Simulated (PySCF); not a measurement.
PySCF was given this input:
```python
from pyscf import gto, scf, dft

mol = gto.M(
    atom='''
As   -0.000000   -0.000000   -0.044544
H     0.000000    0.000000    1.469944
''',
    basis='def2-qzvpp',
    charge=0,
    spin=2,
    verbose=4,
)

mf = dft.UKS(mol)
mf.xc = 'blyp'
mf = mf.density_fit(auxbasis='def2-universal-jkfit')
mf.kernel()
```

Question: What does this run give for the nuclear repulsion energy, HOMO energy, number of basis functions, Mulliken (on the basis functions themselves) charges in atom order, <S^2>, total energy?

Answer: 
```json
{
  "nuclear_repulsion_energy": "11.5305 Eh",
  "HOMO energy": "-5.57 eV",
  "number_of_basis_functions": "119",
  "Mulliken (on the basis functions themselves) charges in atom order": "As1 0.06, H2 -0.06",
  "<S^2>": "2.003",
  "total_energy": "-4473.037933 Ry"
}
```

These values belong to the state on which the SCF converged, which isn't shown to be the lowest.
